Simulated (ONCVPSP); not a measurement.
## selenium (Se): ONCV pseudisation with PBE, scalar-relativistic reference atom.

```
Element                 : Se
Generator               : ONCVPSP 4.0.1
Type                    : optimised norm-conserving Vanderbilt (ONCV)
Functional              : PBE
Relativity              : scalar-relativistic
Frozen core             : [Ar] 3d10
Valence charge          : 6
Reference configuration : 4s2 4p4
Partial waves           : 4s: rc 1.45 bohr, ncon 3, nbas 7, qcut 3.8 1/bohr, 1 projector; 4p: rc 1.35 bohr, ncon 3, nbas 8, qcut 6.9 1/bohr, 2 projectors, debl 2.7 Ha
Local potential         : polynomial inside 1.25 bohr (lpopt 5, dvloc0 -1 Ha)
Core correction         : Teter function, fcfact 4.5, rcfact 1.3
```

All-electron outer shells of the reference configuration (PBE, scalar-relativistic, ld1.x):

```
shell  level (eV)  outermost node (bohr)  outermost maximum (bohr)
   3p     -152.98                   0.21                      0.50
   3d      -53.12                      –                      0.45
   4s      -17.29                   0.70                      1.51
   4p       -6.51                   0.74                      1.82
```

Estimate the cutoffs (Ha) at which the residual kinetic energy of the hardest occupied pseudo-wave falls to 1 and 0.1 mHa per electron.

37 Ha and 70 Ha.

What does a ghost test show?

Ghosts flagged at negative energy: s at -19.9 eV; no localised positive-energy state flagged. A true bound ghost makes a file unfit for plane-wave use.

Which valence shell sets the plane-wave cutoff?

4s: 37 Ha for 1 mHa per electron, against 10 Ha for 4p.

Its largest configuration-test error is -21 meV (4s2 4p3). 2 of 4 tests not solved or not reliable.

The ONCVPSP run behind this took 2.8 s of wall time on one thread (processor not recorded).
